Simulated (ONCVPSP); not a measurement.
# Ra: one change to an ONCV potential, before and after

radium (Ra), optimised norm-conserving Vanderbilt (ONCV), made with ONCVPSP 4.0.1 (PBE, scalar-relativistic). Core [Xe] 4f14 5d10 6s2, reference 6p6 7s1 7p1. Waves: 7s: rc 4.00 bohr, ncon 4, nbas 7, qcut 1.4 1/bohr, 2 projectors, debl 3.4 Ha; 6p+7p: rc 3.10 bohr, ncon 5, nbas 10, qcut 5.4 1/bohr, 2 projectors; d scattering state at 0.05 Ha: rc 3.30 bohr, ncon 4, nbas 7, qcut 2.7 1/bohr, 1 projector. Local part: polynomial inside 1.95 bohr (lpopt 4, dvloc0 6 Ha). Core correction: none.

Change: all radii scaled by about 0.92 (s 3.66, p 2.84, d 3.02 bohr); local potential polynomial inside 1.78 bohr (lpopt 4, dvloc0 6 Ha).

Cutoffs: the cutoffs (Ha) at which the residual kinetic energy of the hardest occupied pseudo-wave falls to 1 and 0.1 mHa per electron; they do not see the model core or the augmentation charge, which bear on the density cutoff. Errors are all-electron minus pseudo energies relative to the spin-unpolarised reference configuration.

Q: How do hardness, ghosts and transferability respond?

A: The potential gets harder (8.3 Ha and 10 Ha → 9.0 Ha and 11 Ha); of the 4 tests that both files solve, the error grows in 1 and shrinks in 0 by more than 15 % and 0.3 meV (median size 3.2 → 3.6 meV); neither file shows a bound ghost. A smaller radius makes the pseudo-wave follow the all-electron one further in, where it bends more sharply, so more plane waves are needed.

| quantity | base | changed |
| --- | --- | --- |
| cutoff, loose | 8.3 Ha | 9.0 Ha |
| cutoff, tight | 10 Ha | 11 Ha |
| loose cutoff by channel | s 2.1 Ha, p 8.3 Ha | s 1.8 Ha, p 9.0 Ha |
| bound ghosts | none | none |
| GHOST(+) flags under 300 eV | s at 88.9 eV | s at 75.7 eV |
| error for 6p6 7s2 7p0, meV [ΔE -2.34 eV] | +2.1 | +2.1 |
| error for 6p6 7s1 7p0, meV [ΔE 3.10 eV] | +0.1 | 0.0 |
| error for 6p6 7s0 7p0, meV [ΔE 13.25 eV] | +18 | +18 |
| error for 6p6 6d0.5 7s1.5 7p0, meV [ΔE -1.35 eV] | +4.4 | +5.1 |

Of two timed runs behind this, the shorter took 3.8 s of wall time and the longer 4.1 s, on one thread (processor not recorded).
